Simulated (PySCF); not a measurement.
Here is a job for PySCF.
```python
from pyscf import gto, scf, mp

mol = gto.M(
    atom='''
O    -1.06017647   -0.42035133   -0.00039719
C     0.00193940    0.63730099   -0.02155352
O     1.13549551    0.10277181    0.01219052
H    -0.61418871   -1.28316976    0.03497448
''',
    basis='cc-pvtz',
    charge=-1,
    verbose=4,
)

mf = scf.RHF(mol)
mf.kernel()

pt = mp.MP2(mf, frozen=3)
pt.kernel()
print('E(MP2) = %.10f' % pt.e_tot)
```

What total energy does PySCF with MP2/cc-pVTZ give?

-188.8364 Eh

Give the nuclear repulsion energy at the level MP2/cc-pVTZ.

60.0348 Eh

Estimate the SCF-reference HOMO energy that MP2/cc-pVTZ returns for this input.

-2.73 eV

Estimate the SCF-reference Mulliken (on the basis functions themselves) charges in atom order that MP2/cc-pVTZ returns for this input.

O1 -0.52, C2 -0.06, O3 -0.55, H4 0.13

Give the MP2 correlation energy at the level MP2/cc-pVTZ.

-0.6386 Eh
